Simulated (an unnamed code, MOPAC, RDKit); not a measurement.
Molecule: C$_{4}$H$_{10}$OSi, net charge 0, singlet state. SMILES: CC(=O)C[SiH2]C

Atoms: C1, Si2, C3, C4, C5, O6, H7, H8, H9, H10, H11, H12, H13, H14, H15, H16. Bonds: C1-Si2, C1-H7, C1-H8, C1-H9, Si2-C3, Si2-H10, Si2-H11, C3-C4, C3-H12, C3-H13, C4-C5, C4-O6, C5-H14, C5-H15, C5-H16.

Bond lengths (Å) and angles (degrees) optimised at UFF with RDKit; MMFF94 with RDKit; AM1 with MOPAC; PM7 with MOPAC; HF/6-31G* with the unnamed code; B3LYP/6-31G* with the unnamed code, each started from the B3LYP-D3(BJ)/def2-TZVP structure (unnamed code) of the last column. A row stands for all coordinates that are equal there; 13 of 38 kinds are shown. 6-31G* holds six Cartesian d functions. No wavenumbers were computed at UFF, MMFF94, so these may be saddle points.

```
coordinate    UFF          MMFF94             AM1             PM7  HF/6-31G*  B3LYP/6-31G*  B3LYP-D3(BJ)/def2-TZVP
----------  -----  --------------  --------------  --------------  ---------  ------------  ----------------------
C1-Si2      1.868           1.847           1.807           1.848      1.881         1.882                   1.867
C1-H7       1.110  1.093 to 1.096  1.115 to 1.122  1.096 to 1.122      1.086         1.096                   1.092
C1-H9       1.109           1.094           1.116           1.112      1.085         1.095                   1.091
Si2-C3      1.873           1.853           1.840           1.873      1.911         1.915                   1.901
Si2-H10     1.470           1.485           1.464           1.456      1.479         1.491                   1.484
Si2-H11     1.470           1.486           1.464           1.456      1.480         1.492                   1.485
C3-C4       1.501           1.510           1.489           1.500      1.510         1.514                   1.503
C4-C5       1.499           1.507           1.499           1.506      1.513         1.520                   1.512
C1-Si2-C3   110.5           113.0           113.9           110.7      111.6         111.1                   110.7
Si2-C3-C4   110.8           114.0           114.7           110.3      112.0         110.9                   110.9
C3-C4-C5    120.4           117.5           116.4           117.6      117.2         116.9                   116.7
C3-C4-O6    119.9           121.2           122.7           122.1      121.3         121.5                   121.6
C5-C4-O6    119.7           121.3           120.9           120.2      121.5         121.6                   121.7
```

A range marks coordinates that this level makes unequal.

Mean signed difference of all 15 bond lengths from B3LYP-D3(BJ)/def2-TZVP: UFF 0.006 Å, MMFF94 -0.002 Å, AM1 0.003 Å, PM7 0.000 Å, HF/6-31G* -0.003 Å, B3LYP/6-31G* 0.007 Å.
